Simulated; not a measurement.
C2H5IOSi (`C=C[SiH](O)I`) at its PBE0-D4/def2-TZVP geometry, where that method's forces vanish. Total charge 0; spin multiplicity 1. I: def2 effective core potential.

```xyz
10

C     0.7541   -0.3121   -1.4873
C    -0.3076    0.2504   -0.9159
Si   -0.4190    0.4970    0.9117
O     0.8397   -0.1852    1.7053
I    -2.5376   -0.5038    1.6525
H     0.8221   -0.4580   -2.5615
H     1.6047   -0.6473   -0.9009
H    -1.1372    0.5737   -1.5416
H    -0.4458    1.9208    1.3049
H     0.8266   -1.1354    1.8328
```

Problem. What forces (eV/Å) does B3LYP-D4/def2-TZVPP give on these atoms? (Estimate.)

Solution. Computed: 
```
C1   0.118 -0.067 -0.099
C2  -0.076  0.058 -0.035
Si3  0.006  0.282 -0.052
O4   0.083 -0.071  0.059
I5  -0.196 -0.090  0.075
H6   0.008  0.002  0.077
H7  -0.058  0.019 -0.064
H8   0.056 -0.022  0.041
H9   0.010 -0.089 -0.030
H10  0.050 -0.023  0.028
```

B3LYP here is the variant with VWN-RPA as its local correlation; programs differ in this.

Wall-clock times of runs on this molecule (10 atoms): PBE0-D4/def2-TZVPP single point, 3 s; PBE0-D4/def2-TZVP vibrational analysis, 2.5 min. They ran on 4 threads of Arm Neoverse V2. The hosts were shared, so the times are rough. The program was a development build.
